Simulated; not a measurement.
Basis sets compared for the cluster In₃N₄⁻. The state is a singlet with charge -1. Geometry B3LYP-D4/def2-SVPD. The program on 4 threads of Arm Neoverse V2 on a shared host; times are rough, and most runs start from earlier orbitals.

```
atom   x (Å)   y (Å)   z (Å)
 In1  -1.501  -1.586   1.525
 In2   0.166   2.602   0.544
 In3   1.327  -1.015  -2.075
  N4   0.002   0.000   0.001
  N5   0.749   0.790  -0.760
  N6  -0.082  -1.297  -0.271
  N7  -0.661   0.506   1.035
```

In the def2 sets In takes a core potential; there is no spin–orbit coupling. The structure comes from a short search, and lower isomers may exist.

| level | functions | energy (Eh) | HOMO (eV) | LUMO (eV) | wall time |
| --- | --- | --- | --- | --- | --- |
| PBE-D4/def2-SVPD | 176 | -789.1152 | -0.83 | 1.17 | 2.6 s |
| PBE0-D4/def2-SVPD | 176 | -789.0699 | -1.66 | 1.83 | 4 s |

**Question.** Estimate the rows for PBE-D4/def2-TZVPD, PBE0-D4/def2-TZVPD.

**Answer.** 
| level | functions | energy (Eh) | HOMO (eV) | LUMO (eV) | wall time |
| --- | --- | --- | --- | --- | --- |
| PBE-D4/def2-TZVPD | 316 | -789.3696 | -0.80 | 1.12 | 4.5 s |
| PBE0-D4/def2-TZVPD | 316 | -789.3233 | -1.62 | 1.75 | 12 s |
